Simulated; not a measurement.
All-electron atom: La3+ in [Xe].

Method: scalar-relativistic Kohn-Sham, PBE, spin-polarised, spherical densities, finite nucleus; Fermi nuclear charge, rms radius 4.855 fm; computed with a radial shooting solver on a logarithmic mesh with Libxc functionals.

Energy parts (hartree):
part                       energy
total                  -8491.5960
kinetic                 8981.4838
electron-nucleus      -20503.1575
Hartree                 3232.5480
exchange-correlation    -202.4703

Orbitals (lengths in bohr, moments of r in powers of bohr; <r^-3> diverges for s and p1/2; r(max) is where P^2 peaks):
| orbital | occ. | eigenvalue (hartree) | r(max) | <1/r> | <r^-3> |
|---|---|---|---|---|---|
| 1s | 2 | -1424.838 | 0.01608 | 62.01 | - |
| 2s | 2 | -227.5527 | 0.09094 | 14.28 | - |
| 2p | 6 | -204.0459 | 0.07313 | 13.55 | 7486 |
| 3s | 2 | -49.34886 | 0.2604 | 5.171 | - |
| 3p | 6 | -41.84138 | 0.2548 | 4.901 | 1485 |
| 3d | 10 | -31.05326 | 0.2101 | 4.647 | 203.9 |
| 4s | 2 | -10.64901 | 0.6082 | 2.151 | - |
| 4p | 6 | -8.20699 | 0.6353 | 1.984 | 317.0 |
| 4d | 10 | -4.67247 | 0.6715 | 1.725 | 35.58 |
| 5s | 2 | -2.26601 | 1.405 | 0.8582 | - |
| 5p | 6 | -1.64431 | 1.574 | 0.7430 | 48.90 |

The highest occupied level is 5p at -44.744 eV. The density falls to 0.001 e/bohr^3 at r = 3.50 bohr. For comparison, the ionisation energy in NIST's Atomic Spectra Database is 50.0 eV (semi-empirical). In exact Kohn-Sham theory the highest level is minus the ionisation energy, but local and semilocal functionals leave it too shallow, through self-interaction and a potential that decays too fast; potentials with the right tail come closer. Summed over all electrons, <r^2> = 38.81 bohr^2, which gives a Langevin (diamagnetic) susceptibility term of -30.7 x 10^-6 cm^3/mol. The electron density at the nucleus is 3.648e+05 e/bohr^3 (large components only).

The run behind this needed 0.4 s on one thread (processor not recorded).
